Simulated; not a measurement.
Valence configurations of Cf+ (all share [Rn]). Method: scalar-relativistic Kohn-Sham, SCAN, spin-unpolarised, spherical densities, finite nucleus; meta-GGA in the generalised Kohn-Sham scheme; Fermi nuclear charge, rms radius 5.84 fm (estimated from 0.836 A^(1/3) + 0.57 fm); computed with a radial shooting solver on a logarithmic mesh with Libxc functionals. Energies are relative to 5f10 7s1; eigenvalues in eV.

valence           E (eV)    e(5f)    e(6d)   e(7p)    e(7s)
5f10 7s1           0.000  -10.759        -       -   -9.337
5f11               0.118   -5.932        -       -        -
5f10 7p1           4.339  -12.503        -  -5.883        -
5f10 6d1           2.816   -9.688   -5.791       -        -
5f10.5 7s0.5      -0.329   -8.241        -       -   -8.430
5f9 6d1 7p1       10.528  -16.588   -9.031  -6.219        -
5f9.5 7s1 7p0.5    3.618  -14.350        -  -5.855  -10.609
5f8 6d1 7p2       23.873  -23.935  -12.347  -7.661        -
5f10 7s0.5 7p0.5   2.182  -11.656        -  -5.445   -9.756

NIST lists [Rn] 5f10 7s1 as the ground configuration; this level of theory puts 5f10.5 7s0.5 lower, by 0.329 eV. The energies are those of spherical spin-averaged densities, not of single terms. No valid solution was reached for [Rn] 5f9 7s2.

Timing: 10 timed runs behind this (1 unconverged or failed) lasted 0.18 to 2.6 s of wall time each (median 0.19 s), on one thread (processor not recorded).
